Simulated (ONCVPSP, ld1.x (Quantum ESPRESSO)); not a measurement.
# Pseudopotentials across the periodic table

Generated with ld1.x 7.5 (TM, RRKJ, ultrasoft, PAW), atompaw 4.2 or ONCVPSP 4.0.1. The cutoff is in Ry: for ld1.x and atompaw files where the sum of valence levels is converged to 10 mRy in a Bessel basis, for ONCV files where the hardest occupied wave has 1 mHa per electron of residual kinetic energy. The error is the largest all-electron minus pseudo excitation energy over each file’s own four to seven test configurations (ionisations up to +4, promotions, holes and added fractions of an electron), all of which were solved. The labels leave out finer settings (local radius, basis sizes, second energies), which also bear on the numbers. Spin-polarised tests are not counted. The rows are a selection from randomly drawn settings: files with unsolved tests, undetermined cutoffs or missed reference levels are left out.

| element | potential | cutoff (Ry) | largest error (meV) | bound ghosts |
| --- | --- | --- | --- | --- |
| O | RRKJ, PBE, non-relativistic, rc 0.70/1.00/0.90 (spd), local smoothed, core correction yes, reference 2s2 2p4 | 100 | +583 | none |
| Cl | ultrasoft, PBE, scalar-relativistic, rc 1.15/1.10/1.10 (spd), local smoothed, core correction yes, reference 3s2 3p4 | 35 | -21 | none |
| Cr | ONCV, LDA (Perdew-Wang 92), scalar-relativistic, rc 1.10/1.15/1.70 (spd), local smoothed, core correction yes, reference 3s2 3p6 3d4, qcut 8.1/11.9/9.1, projectors 2/2/2 | 201 | -88 | none |
| Zn | PAW, PBEsol, scalar-relativistic, rc 0.96/0.96/1.28 (spd), local smoothed, core correction yes, reference 3s2 3p6 3d10 4s1.5 4p0 | 110 | -22 | none |
| As | ultrasoft, LDA (PZ), fully relativistic, rc 1.95/2.15/2.10 (spd), local smoothed, core correction no, reference 4s2 4p3 | 10 | +89 | none |
| W | ONCV, PBE, non-relativistic, rc 1.48/1.85/2.20 (spd), local smoothed, core correction no, reference 5s2 5p6 5d4 6s1, qcut 4.2/6.6/6.3, projectors 2/3/2 | 145 | +4.6 | none |
| Ra | ONCV, PBE, scalar-relativistic, rc 3.05/2.10/2.10 (spd), local d, core correction yes, reference 6s2 6p6 7s1.5, qcut 3.5/3.8/4.6, projectors 2/1/0 | 23 | -10 | none |

(1) Fill in the row for Pt: ONCV, LDA (Perdew-Zunger), scalar-relativistic, rc 1.75/1.65/1.70 (spd), local smoothed, core correction yes, reference 5s2 5p6 5d9 6s0.5, qcut 7.8/8.1/10.4, projectors 3/2/1.

(2) Fill in the row for S: ONCV, LDA (Perdew-Wang 92), scalar-relativistic, rc 1.30/1.35/1.45 (spd), local smoothed, core correction no, reference 3s2 3p4, qcut 5.4/5.5/7.4, projectors 2/2/2.

Answers

(1) cutoff 39 Ry, largest error -7.7 meV, bound ghosts: none.

(2) cutoff 26 Ry, largest error +101 meV, bound ghosts: none.

Cost: 9 timed runs behind this took 2.5 to 4.8 s of wall time each (median 3.1 s), on one thread (processor not recorded).
